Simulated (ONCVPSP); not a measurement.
**Plane-wave convergence, ONCV potential for Ga (Z = 31)**

```json
{
 "Element": "Ga",
 "Generator": "ONCVPSP 4.0.1",
 "Type": "optimised norm-conserving Vanderbilt (ONCV)",
 "Functional": "PBEsol",
 "Relativity": "scalar-relativistic",
 "Frozen core": "[Ar]",
 "Valence charge": "13",
 "Reference configuration": "3d10 4s2 4p1",
 "Partial waves": "4s: rc 1.50 bohr, ncon 4, nbas 7, qcut 4.4 1/bohr, 2 projectors, debl 0.4 Ha; 4p: rc 2.25 bohr, ncon 4, nbas 7, qcut 3.9 1/bohr, 2 projectors, debl 1.6 Ha; 3d: rc 1.00 bohr, ncon 3, nbas 8, qcut 17.7 1/bohr, 2 projectors, debl 0.8 Ha",
 "Local potential": "polynomial inside 1.00 bohr (lpopt 1, dvloc0 0 Ha)",
 "Core correction": "Teter function, fcfact 4.75, rcfact 1.7"
}
```

Question: For each optimised wave give the share of its norm inside rc, the residual kinetic energy above qcut (Ha) and the cutoffs (Ha) for errors of 10, 1, 0.1 and 0.01 mHa per electron.

Answer:

```json
{"wave": "4s", "norm inside rc": "0.162", "residual KE": "7.6e-04", "10 mHa": "4.7", "1 mHa": "7.8", "0.1 mHa": "49.6", "0.01 mHa": "62.6"}
{"wave": "s projector 2", "norm inside rc": "0.035", "residual KE": "7.4e-05", "10 mHa": "3.5", "1 mHa": "6.5", "0.1 mHa": "9.4", "0.01 mHa": "70.1"}
{"wave": "4p", "norm inside rc": "0.239", "residual KE": "8.4e-05", "10 mHa": "1.4", "1 mHa": "3.5", "0.1 mHa": "7.4", "0.01 mHa": "23.5"}
{"wave": "p projector 2", "norm inside rc": "0.139", "residual KE": "8.2e-04", "10 mHa": "3.7", "1 mHa": "7.3", "0.1 mHa": "15.0", "0.01 mHa": "28.0"}
{"wave": "3d", "norm inside rc": "0.741", "residual KE": "9.0e-08", "10 mHa": "93.1", "1 mHa": "110.8", "0.1 mHa": "125.2", "0.01 mHa": "136.9"}
{"wave": "d projector 2", "norm inside rc": "0.005", "residual KE": "8.3e-10", "10 mHa": "42.8", "1 mHa": "71.2", "0.1 mHa": "93.5", "0.01 mHa": "111.7"}
```

The occupied waves need 111 Ha and 125 Ha for 1 and 0.1 mHa. Rows with under 1 % of the norm inside rc give no meaningful cutoff. Note: ghosts flagged at negative energy: s at -167.3 eV; GHOST(+) flagged for s at 77.0 eV. A true bound ghost makes a file unfit for plane-wave use. 1 of 4 tests not solved or not reliable.

Time and hardware: the ONCVPSP run behind this took 4 s on one thread (processor not recorded).
